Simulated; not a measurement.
Calculated with an electronic-structure code (gas phase, PBE0-D4/def2-TZVP geometries, no zero-point term in ΔE). CCSD(T)/CBS adds triple-zeta CCSD(T) − MP2 to the extrapolated MP2 energy (def2 sets, frozen cores). This one scheme is used for every species. DFT in def2-TZVPP. B3LYP here is the variant with VWN-RPA as its local correlation; programs differ in this. For Ge outer-core shells are correlated without core-valence functions, which leaves a few kJ/mol of doubt a bond. Scalar relativity is left out up to krypton. One conformer a species, not always the lowest.

`NC[SiH3]` + `[SH][GeH3]` → `NC[S][GeH3]` + SiH₄  (substitution at a C–Si bond)

(1) Is it downhill or uphill in electronic energy at CCSD(T)/CBS, and by how much? (Best estimate.)

(2) What do these levels give: PBE-D4, BLYP-D4, PBE0-D4, B3LYP-D4, BHLYP-D4, CAM-B3LYP-D4, ωB97X-V, PBE, B3LYP, MP2/def2-SVP, SCS-MP2/def2-TZVPP, MP2/def2-QZVPP? (Best estimate.)

Largest T1 diagnostic among the species: 0.011.

## Answers

(1) The program gave: Uphill: ΔE = +20.4 kJ/mol.

(2) The calculation gave: PBE-D4 18.5, BLYP-D4 16.8, PBE0-D4 20.6, B3LYP-D4 19.6, BHLYP-D4 21.1, CAM-B3LYP-D4 22.2, ωB97X-V 20.6, PBE 22.4, B3LYP 26.0, MP2/def2-SVP 12.7, SCS-MP2/def2-TZVPP 18.7, MP2/def2-QZVPP 18.5 kJ/mol.

The D4 term adds −6.4 kJ/mol with B3LYP and −3.4 kJ/mol with PBE0; it sums over pairs of atoms, weighted by their polarisabilities, and B3LYP, whose exchange is more repulsive, gets the larger term. Leaving LDA and LC-ωPBE aside and taking each functional with its dispersion term where it has one, the values, not all of them listed here, spread over 7.8 kJ/mol, from revPBE-D4 to B2PLYP. LDA lies −5.4 kJ/mol from PBE without D4. In def2-TZVPP, CCSD(T) changes the Hartree–Fock value by −6.8 kJ/mol (the triples alone add −2.8 kJ/mol) and MP2 changes it by −9.1 kJ/mol.

Wall-clock times of runs on species here (5 to 11 atoms): CCSD(T)/def2-SVP single point (4 runs), 0.15 to 4.1 s each; PBE-D4/def2-TZVPP single point (4 runs), 0.6 to 2 s each; BHLYP-D4/def2-TZVPP single point (4 runs), 0.5 to 2 s each; B3LYP-D4/def2-TZVPP single point (4 runs), 0.65 to 3.4 s each; PBE0-D4/def2-TZVP relaxation (4 runs), 2 to 19 s each; PBE0-D4/def2-TZVP vibrational analysis (4 runs), 9 to 96 s each. They ran on 2 to 4 threads of Arm Neoverse V2 or Intel Xeon 6975P-C (where recorded). Some hosts were shared, so the times are rough. The program was a development build.
